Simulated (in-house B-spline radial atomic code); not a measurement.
## Hs⁴⁺: [Rn] 5f13 6d4 9g1 (an excited or competing configuration)

Level of theory: Dirac-Hartree-Fock, average of configuration, Fermi nucleus of rms radius 5.96664 fm; calculated with a radial B-spline atomic code at the basis-set limit.

Effective charges: Z_r = [3n² - l(l+1)]/(2<r>) from the radius, Z_e = n√(-2ε) from the energy, and Slater's rules. Values are occupation-weighted means over j. An effective charge above Z reflects the relativistic contraction of the inner shells.

| shell | electrons | ε (eV) | <r> (bohr) | Z_r | Z_e | Slater |
| --- | --- | --- | --- | --- | --- | --- |
| 1s | 2 | -174550 | 0.01052 | 142.61 | 113.26 | 107.70 |
| 2s | 2 | -35115 | 0.04318 | 138.96 | 101.61 | 103.85 |
| 2p | 6 | -28180 | 0.04235 | 118.05 | 91.02 | 103.85 |
| 3s | 2 | -9457.5 | 0.1138 | 118.61 | 79.10 | 96.75 |
| 3p | 6 | -7546.1 | 0.1207 | 103.57 | 70.65 | 96.75 |
| 3d | 10 | -5860 | 0.1134 | 92.61 | 62.26 | 86.85 |
| 4s | 2 | -2740.3 | 0.2446 | 98.12 | 56.77 | 80.25 |
| 4p | 6 | -2102.8 | 0.2677 | 85.90 | 49.73 | 80.25 |
| 4d | 10 | -1476.7 | 0.2802 | 74.95 | 41.67 | 68.85 |
| 4f | 14 | -942.08 | 0.268 | 67.16 | 33.28 | 57.45 |
| 5s | 2 | -748.35 | 0.491 | 76.37 | 37.08 | 50.35 |
| 5p | 6 | -533.78 | 0.5552 | 65.74 | 31.32 | 50.35 |
| 5d | 10 | -310.3 | 0.638 | 54.07 | 23.88 | 36.85 |
| 6s | 2 | -181.11 | 1.025 | 52.67 | 21.89 | 19.20 |
| 6p | 6 | -119.51 | 1.234 | 42.96 | 17.78 | 19.20 |
| 5f | 13 | -117.92 | 0.7844 | 40.16 | 14.72 | 25.80 |
| 6d | 4 | -62.468 | 1.663 | 30.67 | 12.86 | 7.95 |
| 9g | 1 | -4.256 | 21.89 | 5.09 | 5.03 | - |

The least bound orbital is 9g7/2 at -4.254 eV, and it is also the most diffuse (<r> = 21.9 bohr).

Spin-orbit splittings of the orbital energies (j = l + 1/2 above j = l - 1/2 when positive): 2p 8838 eV, 3p 2135 eV, 3d 379.1 eV, 4p 605.1 eV, 4d 102 eV, 4f 29.16 eV, 5p 166.4 eV, 5d 24.74 eV, 6p 35.32 eV, 5f 4.806 eV, 6d 2.719 eV, 9g -0.002674 eV.

For the 1s electron the small component carries 18.8 % of the norm, the zero-frequency Breit interaction raises the level by 914.8 eV, self-energy by 702.7 eV, and vacuum polarisation lowers it by 229.6 eV.

The density falls to 0.001 bohr⁻³ at 3.305 bohr; Σ<r²> = 586.79 bohr² gives, by the non-relativistic formula and without the paramagnetism of open shells, a Langevin diamagnetic susceptibility of -464.7×10⁻⁶ cm³/mol.

Timing: the calculation behind this needed 4.3 s (wall time) on one thread (processor not recorded).
